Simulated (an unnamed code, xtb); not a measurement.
Molecule: Cu₂, net charge 0, singlet state. SMILES: [Cu][Cu]

Atoms: Cu1, Cu2. Bonds: Cu1-Cu2.

Optimised bond lengths (Å) and angles (degrees) at several levels: GFN-FF with xtb; GFN1-xTB with xtb; r2SCAN/def2-TZVP with the unnamed code.

```
coordinate  GFN-FF  GFN1-xTB  r2SCAN/def2-TZVP
----------  ------  --------  ----------------
Cu1-Cu2      2.350     2.215        (withheld)
```

Problem. Fill in the missing entries.

Solution. 
- Cu1-Cu2, r2SCAN/def2-TZVP: 2.228
